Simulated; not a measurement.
All-electron atom: the terbium ion Tb+ in [Kr] 4d10 4f9 5s2 5p5.5 6s1.5 (fractional occupations, a model configuration).

Method: Dirac Kohn-Sham, HCTH/407, spin-unpolarised, spherical densities, point nucleus; open shells fill j = l - 1/2 first; computed with a radial shooting solver on a logarithmic mesh with Libxc functionals.

Energy parts (eV):
part                      energy
total                 -319062.08
kinetic                348953.61
electron-nucleus      -784919.51
Hartree                124096.31
exchange-correlation    -7192.49

Orbitals (lengths in bohr, moments of r in powers of bohr; <r^-3> diverges for s and p1/2; r(90%) holds 90 % of the orbital's charge):
orbital  occ.  eigenvalue (eV)   <1/r>  <r^-3>  r(90%)
1s1/2       2        -51801.41   73.09       -  0.0389
2s1/2       2        -8598.448   17.48       -   0.142
2p1/2       2        -8174.313   17.45       -   0.125
2p3/2       4        -7427.715   15.35   10450   0.134
3s1/2       2        -1914.944   6.380       -   0.351
3p1/2       2        -1730.231   6.297       -   0.343
3p3/2       4        -1575.894   5.764    2234   0.362
3d3/2       4        -1257.482   5.646   377.2   0.334
3d5/2       6        -1223.729   5.514   334.0   0.339
4s1/2       2        -386.6122   2.666       -   0.778
4p1/2       2        -314.1283   2.559       -   0.804
4p3/2       4        -279.7460   2.376   498.2   0.848
4d3/2       4        -160.2574   2.156   71.44   0.928
4d5/2       6        -154.0345   2.111   62.28   0.944
5s1/2       2         -56.5799   1.010       -    1.90
5p1/2       2         -36.8917  0.8898       -    2.17
5p3/2     3.5         -32.3644  0.8262   64.56    2.32
4f5/2       6         -12.9011   1.539   8.628    1.51
4f7/2       3         -12.0955   1.517   8.274    1.55
6s1/2     1.5          -9.4403  0.3420       -    5.40
5d3/2       0          -8.4786  0.5119   3.690    4.08
5d5/2       0          -8.1683  0.4972   3.122    4.20
6p1/2       0          -6.2475  0.2707       -    6.68
6p3/2       0          -5.8679  0.2565   5.519    6.96

The highest occupied level is 6s1/2 at -9.440 eV. Summed over all electrons, <r^2> = 59.64 bohr^2, which gives a Langevin (diamagnetic) susceptibility term of -47.2 x 10^-6 cm^3/mol.

Time and hardware: the calculation behind this took 0.28 s (wall time) on one thread (processor not recorded).
